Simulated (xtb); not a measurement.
xtb input (GFN2-xTB):

```bash
xtb mol.xyz --gfn 2 --ohess tight --chrg 0 --uhf 0
```
mol.xyz:
```
7

Y     -0.32682588     0.27426226     0.44208178
O     -1.04834965    -1.49117111     0.25580422
H     -1.73636085    -1.60601830    -0.43300154
O     -0.48011152     1.21030273    -1.22179850
H      0.17493749     1.95956722    -1.40982401
O      1.59251013     0.16101021     0.96796333
H      1.85744742    -0.57969896     1.50690116
```

Output:

```
           -------------------------------------------------
          |                Calculation Setup                |
           -------------------------------------------------

molecular fragmentation (1/2 indicates fragments):
1111122
# atoms in fragment 1/2:     5     2
 fragment masses (1/2) :      122.92       17.01
CMA distance (Bohr)    :   4.185
constraining FC (au)   :  0.0500

           -------------------------------------------------
          |                 G F N 2 - x T B                 |
           -------------------------------------------------

        Reference                      10.1021/acs.jctc.8b01176
      * Hamiltonian:
        H0-scaling (s, p, d)           1.850000    2.230000    2.230000
        zeta-weighting                 0.500000
      * Dispersion:
        s8                             2.700000
        a1                             0.520000
        a2                             5.000000
        s9                             5.000000
      * Repulsion:
        kExp                           1.500000    1.000000
        rExp                           1.000000
      * Coulomb:
        alpha                          2.000000
        third order                    shell-resolved
        anisotropic                    true
        a3                             3.000000
        a5                             4.000000
        cn-shift                       1.200000
        cn-exp                         4.000000
        max-rad                        5.000000

          ...................................................
          :                      SETUP                      :
          :.................................................:
          :  # basis functions                  25          :
          :  # atomic orbitals                  24          :
          :  # shells                           12          :
          :  # electrons                        24          :
          :  max. iterations                   250          :
          :  Hamiltonian                  GFN2-xTB          :
          :  restarted?                      false          :
          :  GBSA solvation                  false          :
          :  PC potential                    false          :
          :  electronic temp.          300.0000000     K    :
          :  accuracy                    1.0000000          :
          :  -> integral cutoff          0.2500000E+02      :
          :  -> integral neglect         0.1000000E-07      :
          :  -> SCF convergence          0.1000000E-05 Eh   :
          :  -> wf. convergence          0.1000000E-03 e    :
          :  Broyden damping             0.4000000          :
          :  net charge                          0          :
          :  unpaired electrons                  0          :
          ...................................................

[...]
  moments of inertia/u·Å² :        0.1058310E+03   0.1059747E+03   0.1779164E+03
rotational constants/cm⁻¹ :        0.1592883E+00   0.1590722E+00   0.9475032E-01

 * 6 selected distances

     #   Z          #   Z                                           value/Å
     1  39 Y        2   8 O                                       1.9638746
     2   8 O        3   1 H                                       0.9683682 (min)
     1  39 Y        4   8 O                                       1.9638307
     4   8 O        5   1 H                                       0.9684343
     1  39 Y        6   8 O                                       1.9640532 (max)
     6   8 O        7   1 H                                       0.9684147

 * 2 distinct bonds (by element types)

   Z      Z             #   av. dist./Å        max./Å        min./Å
   1 H    8 O           3     0.9684057     0.9684343     0.9683682
   8 O   39 Y           3     1.9639195     1.9640532     1.9638307

           -------------------------------------------------
          |               Frequency Printout                |
           -------------------------------------------------
 projected vibrational frequencies (cm⁻¹)
eigval :       -0.00    -0.00    -0.00     0.00     0.00     0.00
eigval :       61.55   104.56   104.91   232.46   233.26   300.02
eigval :      335.99   362.66   362.77   622.87   625.42   625.79
eigval :     3512.66  3513.01  3513.67
 reduced masses (amu)
   1: 23.00   2: 19.54   3: 60.72   4: 56.30   5: 53.76   6: 24.93   7: 33.42   8: 19.97
   9: 20.00  10:  3.80  11:  3.77  12: 15.82  13:  9.82  14: 30.02  15: 30.03  16:  2.41
  17:  3.43  18:  3.43  19:  1.87  20:  1.87  21:  1.87
 IR intensities (km·mol⁻¹)
   1:  2.81   2:  1.19   3:  0.62   4:  0.39   5:  0.04   6:  2.28   7:  2.01   8: 17.73
   9: 17.66  10: 48.74  11: 49.77  12:239.24  13:221.71  14: 53.40  15: 53.43  16: 55.12
  17:157.14  18:158.58  19:  9.07  20: 20.94  21: 20.23
 Raman intensities (Ä⁴*amu⁻¹)
   1:  0.00   2:  0.00   3:  0.00   4:  0.00   5:  0.00   6:  0.00   7:  0.00   8:  0.00
   9:  0.00  10:  0.00  11:  0.00  12:  0.00  13:  0.00  14:  0.00  15:  0.00  16:  0.00
  17:  0.00  18:  0.00  19:  0.00  20:  0.00  21:  0.00
 output can be read by thermo (or use thermo option).
 writing <g98.out> molden fake output.
 recommended (thermochemical) frequency scaling factor: 1.0
           -------------------------------------------------
          |             Thermodynamic Functions             |
           -------------------------------------------------

c3  symmetry found (for desy threshold:  0.10E+00) used in thermo

          ...................................................
          :                      SETUP                      :
          :.................................................:
          :  # frequencies                          15      :
          :  # imaginary freq.                       0      :
          :  linear?                             false      :
          :  only rotor calc.                    false      :
          :  symmetry                               c3      :
          :  rotational number                       3      :
          :  scaling factor                  1.0000000      :
          :  rotor cutoff                   50.0000000 cm⁻¹ :
          :  imag. cutoff                  -20.0000000 cm⁻¹ :
          :.................................................:

    mode    ω/cm⁻¹     T·S(HO)/kcal·mol⁻¹    T·S(FR)/kcal·mol⁻¹   T·S(vib)
   ------------------------------------------------------------------------
       1     61.55    -1.31387 ( 69.67%)    -0.99434 ( 30.33%)    -1.21695
       2    104.56    -1.00402 ( 95.03%)    -0.83764 (  4.97%)    -0.99575
       3    104.91    -1.00208 ( 95.09%)    -0.83665 (  4.91%)    -0.99396
       4    232.46    -0.55451 ( 99.79%)    -0.60115 (  0.21%)    -0.55461
       5    233.26    -0.55268 ( 99.79%)    -0.60013 (  0.21%)    -0.55278
Note: The following floating-point exceptions are signalling: IEEE_UNDERFLOW_FLAG IEEE_DENORMAL
normal termination of xtb
   ------------------------------------------------------------------------

   temp. (K)  partition function   enthalpy   heat capacity  entropy
                                   cal/mol     cal/K/mol   cal/K/mol   J/K/mol
 298.15  VIB   151.                 3273.670     18.365     20.567
         ROT  0.360E+05              888.752      2.981     23.828
         INT  0.542E+07             4162.423     21.346     44.395
         TR   0.160E+28             1481.254      4.968     40.701
         TOT                        5643.6766    26.3140    85.0960   356.0417

       T/K    H(0)-H(T)+PV         H(T)/Eh          T*S/Eh         G(T)/Eh
   ------------------------------------------------------------------------
    298.15    0.899377E-02    0.420536E-01    0.404319E-01    0.162177E-02
   ------------------------------------------------------------------------

         :::::::::::::::::::::::::::::::::::::::::::::::::::::
         ::                  THERMODYNAMIC                  ::
         :::::::::::::::::::::::::::::::::::::::::::::::::::::
         :: total free energy         -14.966843334386 Eh   ::
         ::.................................................::
         :: total energy              -14.968465107874 Eh   ::
         :: zero point energy           0.033059864162 Eh   ::
         :: G(RRHO) w/o ZPVE           -0.031438090674 Eh   ::
         :: G(RRHO) contrib.            0.001621773487 Eh   ::
         :::::::::::::::::::::::::::::::::::::::::::::::::::::

optimized geometry written to: xtbopt.xyz

           -------------------------------------------------
          | TOTAL ENERGY              -14.968465107874 Eh   |
          | TOTAL ENTHALPY            -14.926411472624 Eh   |
          | TOTAL FREE ENERGY         -14.966843334386 Eh   |
          | GRADIENT NORM               0.000133375577 Eh/α |
          | HOMO-LUMO GAP               2.215951971484 eV   |
           -------------------------------------------------

------------------------------------------------------------------------
------------------------------------------------------------------------
 total:
 SCF:
 ANC optimizer:
 analytical hessian:
```
